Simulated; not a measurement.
Reactions of `CBBN`.

Computed with an electronic-structure code on PBE0-D4/def2-TZVP structures; ΔE is electronic, products minus reactants. CCSD(T)/CBS adds triple-zeta CCSD(T) − MP2 to the extrapolated MP2 energy (def2 sets, frozen cores). This one scheme is used for every species, atoms too. Functionals use def2-TZVPP. No spin–orbit coupling; open shells (•) take unrestricted orbitals. Spin–orbit coupling would lower the free atoms: a little for B, C. One conformer a species, not always the lowest. Close contacts that the SMILES don't draw, and that count in the energies: H···B 1.32 Å in `CB[BH][AlH][NH2]`.

```tsv
reaction	ωB97X-V (kcal/mol)	B2PLYP (kcal/mol)	CCSD(T)/CBS(def2) (kcal/mol)
`CBBN` + `CN[SiH2]N` → `CN[SiH2]NC` + `BBN`	19.6	20.4	20.7
`CBBN` + `[NH2][AlH2]` → `CB[BH][AlH][NH2]` + NH₃	23.6	23.7	18.9
`CBBN` + HCl → `CBCl` + `BN`	-30.9	-32.2	-31.1
`CBBN` + `COC` → `CBCOC` + `BN`	-8.4	-8.6	-8.5
`CBBN` + `C=N` → `C=NBC` + `BN`	-32.5	-35.2	-32.9
`CBBN` + CH₃NH₂ → `CNBN` + `BC`	-28.4	-29.4	-28.5
`CBBN` → 2 B• + C• + 7 H• + N•	976.0	968.0	967.7
`CBBN` + `OC[SiH2]F` → `NBOC[SiH2]F` + `BC`	-33.4	-34.6	-34.0
`CBBN` + CH₄ → `CBBC` + NH₃	31.2	32.3	31.0
`CBBN` + H₂ → `BBC` + NH₃	25.2	25.5	25.6
```

Largest T1 diagnostic: 0.014, for `C=NBC`.

Wall times of runs on species here: PBE0-D4/def2-TZVP vibrational analysis (20 runs), 0.15 s to 2.9 min each. They ran on 2 to 4 threads of various AMD EPYC, Arm Neoverse and Intel Xeon processors (where recorded). Some shared hosts; development build.
